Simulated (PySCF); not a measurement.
Run record: geometry optimisation, Hf(boratabenzene)Cl3 (`[Cl][Hf+]12345([Cl])([Cl])<-[bH-]6[cH]->1[cH]->2[cH]->3[cH]->4[cH]->56`).

Computed with PBE0-D3(BJ)/def2-SVP geometry optimisation, gas phase, def2 core potentials past Kr (PySCF 2.14.0). Start geometry: GFN2-xTB. The input is one job of a driver script: a line of settings, then coordinates in Å.

Input:
```
{"job": {"xc": "PBE0", "basis": "def2-SVP", "d3": "d3bj", "grid": 1, "maxiter": 30, "shake": 0.03, "kind": "geom"}, "charge": 0, "multiplicity": 1}
Hf     0.083510    -0.279590    -1.321390
B      0.092530    -1.500670     0.661740
C      1.261400    -0.564180     0.626480
C      1.261100     0.845580     0.700940
C     -0.116000     1.414130     0.730290
C     -1.287720     0.670140     0.726140
C     -1.200550    -0.750140     0.648750
H      0.241360    -2.641270     0.714690
H      2.341340    -0.901480     0.778730
H      2.024250     1.473750     0.845560
H     -0.215020     2.495830     0.929640
H     -2.211480     1.166420     0.875540
H     -2.271850    -1.226340     0.686320
Cl     1.910920     0.021960    -2.530790
Cl    -1.019850     1.524200    -2.382490
Cl    -0.928260    -1.782290    -2.623750
```

Output:
```
step   0  E = -1646.51690921  max force = 0.157110
step   1  E = -1646.57531999  max force = 0.052050
step   2  E = -1646.58443127  max force = 0.027496
step   3  E = -1646.59072153  max force = 0.011588
step   4  E = -1646.59329033  max force = 0.013590
step   5  E = -1646.59446673  max force = 0.010127
step   6  E = -1646.59529605  max force = 0.004397
step   7  E = -1646.59560802  max force = 0.002814
step   8  E = -1646.59575343  max force = 0.002598
step   9  E = -1646.59580696  max force = 0.001583
step  10  E = -1646.59584123  max force = 0.000843
step  11  E = -1646.59586625  max force = 0.000434
step  12  E = -1646.59588421  max force = 0.000577
step  13  E = -1646.59589525  max force = 0.000394
optimisation converged
```

Energies in Eh; «max force» is the largest Cartesian gradient component in Eh/bohr.

Question: How much energy does the optimisation release, in eV?

Answer: E(step 0) − E(last step) = 0.078986 Eh, which is 2.149 eV.

Question: Give the first gradient maximum in eV/Å.

Answer: With 1 Eh/bohr = 51.422 eV/Å, 8.079 eV/Å.

In short: final energy -1646.59590 Eh after 13 steps; dipole 3.83 D.

Question: Where do the atoms end?

Answer: 0.189 Å rms from the input after alignment:
```
atom  x, y, z in Å
Hf1    0.1073   -0.0286   -1.4188
B2     0.0026   -1.5150    0.8470
C3     1.2458   -0.6378    0.8385
C4     1.1438    0.7635    0.8120
C5    -0.1002    1.4113    0.6882
C6    -1.3016    0.6652    0.6358
C7    -1.2971   -0.7330    0.6631
H8     0.0435   -2.7193    0.8546
H9     2.2600   -1.0486    0.8520
H10    2.0448    1.3844    0.8140
H11   -0.1423    2.4995    0.6176
H12   -2.2359    1.2201    0.5030
H13   -2.2642   -1.2310    0.5414
Cl14   2.2978   -0.0099   -2.2614
Cl15  -0.9256    1.8084   -2.4671
Cl16  -0.9129   -1.8630   -2.4535
```

Question: How long does this job take on Arm Neoverse N1, one thread (shared host)? And the peak memory of the process?

Answer: About 13 min, with 1.0 GiB resident at the peak, the Python interpreter and its libraries included.
Labels such as C1 count atoms from 1, the log's own numbers from 0.
